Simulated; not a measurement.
Ideal-gas functions of `[F][AlH][SbH2]` at 800 K and 1 bar, from a frequency run at PBE0-D4/def2-TZVP.

Molar mass 170.76 g/mol, point group C1 (symmetry number 1), electronic degeneracy 1, moments of inertia 28.046, 323.01, 345.416 u Å². Harmonic wavenumbers (cm⁻¹, unscaled): 77, 129, 288, 329, 473, 495, 649, 828, 830, 1932, 1955, 1963.

Use S(trans) = R[1.5 ln M + 2.5 ln T − 1.1517]; rotational temperatures θ = 24.2544 K / I; S(rot) = R[ln(√π/σ · √(T³/θAθBθC)) + 1.5]; for each mode x = 1.438777 ν̃/T, S = R[x/(eˣ − 1) − ln(1 − e⁻ˣ)] and H = RT x/(eˣ − 1); 1 cm⁻¹ = 0.0119627 kJ/mol; R = 8.31446 J/(mol·K).

Question: By hand: the entropy, in J/(mol·K).

Answer: Translation 193.5. Rotation: θ = 0.8648, 0.0751, 0.0702 K, giving 123.0. Vibration, mode by mode: 24.76, 20.48, 13.88, 12.80, 9.91, 9.55, 7.49, 5.73, 5.71, 1.18, 1.15, 1.13, in all 113.8. Electronic 0.0. Sum 430.3 J/(mol·K).

Question: By hand: H − E and G − E in kJ/mol, counted from the electronic energy.

Answer: Zero-point energy ½ × 9948 × 0.0119627 = 59.5; thermal vibration 41.8; translation, rotation and pV give 4 RT = 26.6. H − E = 127.9 kJ/mol, and G − E = 127.9 − 800 × 430.3/1000 = -216.3 kJ/mol.

Vibration gives 26 % of the entropy, 45.2 J/(mol·K) of it from the modes under 150 cm⁻¹: soft modes count most, and the harmonic formula is weakest for them. The sum counts one conformer and one mirror image; others add a mixing term.

Wall-clock times of runs on this molecule (6 atoms): PBE0-D4/def2-TZVP relaxation, 33 s; PBE0-D4/def2-TZVP vibrational analysis, 1.7 min. They ran on 2 threads of Intel Xeon Platinum 8259CL. The hosts were shared with other jobs. The program was a development build.
